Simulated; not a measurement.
`CSBO` at its PBE0-D4/def2-TZVP geometry, where that method's forces vanish. Charge 0, multiplicity 1.

```xyz
9

C     0.9416    1.0193    0.8749
S     1.0377   -0.0545   -0.5785
B    -0.6189   -0.7344   -0.6594
O    -0.8996   -1.6038   -1.6613
H    -0.0557    0.9754    1.3096
H     1.6733    0.6923    1.6127
H     1.1639    2.0443    0.5805
H    -1.4388   -0.4159    0.1587
H    -1.8036   -1.9227   -1.6374
```

Task: What forces (eV/Å) does B3LYP-D4/def2-TZVPP give on these atoms? (An estimate is asked.)

Result: The calculation gave: 
```
C1  -0.002  0.200  0.263
S2   0.119 -0.125 -0.222
B3  -0.128  0.081  0.169
O4  -0.069 -0.081 -0.072
H5   0.078  0.024 -0.006
H6  -0.046  0.037 -0.028
H7  -0.013 -0.050  0.039
H8   0.081 -0.047 -0.101
H9  -0.021 -0.039 -0.040
```

B3LYP here is the variant with VWN-RPA as its local correlation; programs differ in this.

Wall times of runs on this molecule (9 atoms): PBE0-D4/def2-TZVPP single point, 2.4 s; PBE0-D4/def2-TZVP vibrational analysis, 1.7 min. They ran on 2 threads of Arm Neoverse V2. The hosts were shared, so the times are rough. The program was a development build.
